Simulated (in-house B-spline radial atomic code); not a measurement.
# Ionising Fm⁸⁺ with different functionals

Computed with an all-electron radial atomic-structure program (B-spline basis): four-component Dirac-Coulomb Hamiltonian, Fermi nucleus of rms radius 5.88517 fm, spin-restricted, spherical fractional occupations for the functionals, and exact exchange of hybrids averaged over the configuration. The ionisation energy is the difference of two self-consistent energies, [Rn] 5f6 → [Rn] 5f5, without Breit or QED terms; ε is the level of the shell that loses the electron (mean over j). The electron is taken from both j subshells in proportion to 2j + 1, so the result is a j average, not the step between ground levels.

| method | rung | ΔSCF (eV) | -ε(5f) (eV) |
| --- | --- | --- | --- |
| B97-1 | global hybrid | 139.69 | 131.57 |
| BHandHLYP | global hybrid | ? | ? |
| PBE0 | global hybrid | 139.69 | 132.10 |
| wB97X | range-separated hybrid | ? | ? |

(1) What does BHandHLYP give?

(2) What does wB97X give?

(3) Among the functionals, which spreads more, the ΔSCF values or the orbital energies?

(4) How do they compare with the NIST value?

Answers

(1) ΔSCF 139.14 eV, and -ε(5f) = 134.82 eV.

(2) ΔSCF 139.55 eV, and -ε(5f) = 134.43 eV.

(3) The orbital energies: ΔSCF values span about 0.55 eV and the orbital energies 3.25 eV; here energy differences depend much less on the functional than eigenvalues do.

(4) NIST lists 136 eV ± 2.2 (tabulated theory, ground level to ground level). Errors run from +3.14 to +3.69 eV; all lie within about twice that uncertainty, so the table can't rank the methods.

Cost: 4 timed runs behind this took 5.5 to 18 s of wall time each, on one thread (processor not recorded).
